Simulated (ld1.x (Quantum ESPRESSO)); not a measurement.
**An all-electron radial function and its pseudo partner (uranium (U))**

Columns: radius, all-electron u(r) and pseudo u(r) of the 6p shell (level -22.30 eV) of uranium in the configuration [Xe] 4f14 5d10 5f3 6s2 6p6 6d1 7s2 7p0; PBEsol, non-relativistic, PAW scheme, ld1.x (Quantum ESPRESSO) 7.5.

| r (bohr) | all-electron | pseudo |
| --- | --- | --- |
| 0.230 | 0.2166 | 0.0317 |
| 0.460 | -0.1618 | 0.1209 |
| 0.690 | -0.4362 | 0.2518 |
| 0.920 | -0.0245 | 0.4012 |
| 1.150 | 0.4514 | 0.5438 |
| 1.380 | 0.7461 | 0.6567 |
| 1.610 | 0.8579 | 0.7239 |
| 1.840 | 0.8455 | 0.7389 |
| 2.070 | 0.7659 | 0.7050 |
| 2.300 | 0.6585 | 0.6336 |
| 2.530 | 0.5471 | 0.5410 |
| 2.760 | 0.4439 | 0.4436 |
| 2.990 | 0.3544 | 0.3545 |
| 3.220 | 0.2797 | 0.2797 |
| 3.450 | 0.2190 | 0.2190 |
| 3.680 | 0.1703 | 0.1703 |
| 3.910 | 0.1319 | 0.1319 |
| 4.140 | 0.1018 | 0.1018 |
| 4.370 | 0.0782 | 0.0782 |
| 4.600 | 0.0599 | 0.0599 |
| 4.830 | 0.0458 | 0.0458 |
| 5.060 | 0.0350 | 0.0350 |
| 5.290 | 0.0266 | 0.0266 |
| 5.520 | 0.0202 | 0.0202 |
| 5.750 | 0.0153 | 0.0153 |
| 5.980 | 0.0116 | 0.0116 |

Problem. How many radial nodes do the two functions have?

Solution. The all-electron 6p function has n − l − 1 = 4 (the table is too coarse to show those close to the nucleus); the pseudo-wave has 0, since the states of the same l below it are removed with the core.

Problem. At about which radius was the pseudo-wave matched?

Solution. 3.20 bohr. The columns agree to 0.0005 from 2.76 bohr on; several derivatives are matched, so the curves merge somewhat inside the radius.

Problem. Where does each function peak?

Solution. Outermost all-electron maximum near 1.61 bohr, pseudo maximum near 1.84 bohr (to the table’s step).

Problem. Is the pseudo-wave norm-conserving?

Solution. No, it belongs to a PAW set: the norm inside the radius is not constrained, and the difference is carried by the augmentation charge.

Cost: the run behind this needed 1.5 s of wall time on one thread (processor not recorded).
